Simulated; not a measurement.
Reactions of BCl3FHSi (`FB[Si](Cl)(Cl)Cl`).

Computed with an electronic-structure code on PBE0-D4/def2-TZVP structures; ΔE is electronic, products minus reactants. CBS: MP2 limit from def2 TZ/QZ plus the TZ coupled-cluster correction, frozen cores. This one scheme is used for every species. def2 core potentials past Kr. For Se, Sn outer-core shells are correlated without core-valence functions, which leaves a few kJ/mol of doubt a bond. Scalar relativity is left out up to krypton. Each species was taken in one conformer, which may not be the lowest.

| reaction | HF/CBS(def2) (kJ/mol) | CCSD/CBS(def2) (kJ/mol) | MP2/CBS(def2) (kJ/mol) | CCSD(T)/CBS(def2) (kJ/mol) |
| --- | --- | --- | --- | --- |
| `FB[Si](Cl)(Cl)Cl` + `N[CH2][SnH3]` → `FBN[CH2][SnH3]` + trichlorosilane | -176 | -171 | -176 | -170 |
| `FB[Si](Cl)(Cl)Cl` + silanol → `FBO[SiH3]` + trichlorosilane | -200 | -181 | -182 | -178 |
| `FB[Si](Cl)(Cl)Cl` + `CNB(F)F` → `FB(F)[Si](Cl)(Cl)Cl` + `CNBF` | -13 | -19 | -23 | -21 |
| `FB[Si](Cl)(Cl)Cl` + `OB(O)O` → `OB(O)O[Si](Cl)(Cl)Cl` + `BF` | -150 | -133 | -138 | -131 |
| `FB[Si](Cl)(Cl)Cl` + `CC[SeH]` → `CC[Se]BF` + trichlorosilane | -99 | -105 | -115 | -107 |
| `FB[Si](Cl)(Cl)Cl` + `C[SiH](O)S` → `C[Si](O)(S)BF` + trichlorosilane | 9 | 8 | 8 | 7 |
| `FB[Si](Cl)(Cl)Cl` + H₂S → `S[Si](Cl)(Cl)Cl` + `BF` | -79 | -80 | -94 | -81 |
| `FB[Si](Cl)(Cl)Cl` + `C#C[SeH]` → `C#C[Se]BF` + trichlorosilane | -97 | -98 | -108 | -99 |

Largest T1 diagnostic: 0.013, for `BF`.

Wall times of runs on species here (3 to 12 atoms): PBE0-D4/def2-TZVP relaxation (20 runs), 0.6 to 98 s each on 2 to 4 threads, plus one NVIDIA H100 GPU for 2 of the runs; PBE0-D4/def2-TZVP vibrational analysis (16 runs), 2.1 s to 4.8 min each on 2 to 4 threads. They ran on various AMD EPYC, Arm Neoverse and Intel Xeon processors (where recorded). Some hosts and some GPUs were shared, and the program was a development build.
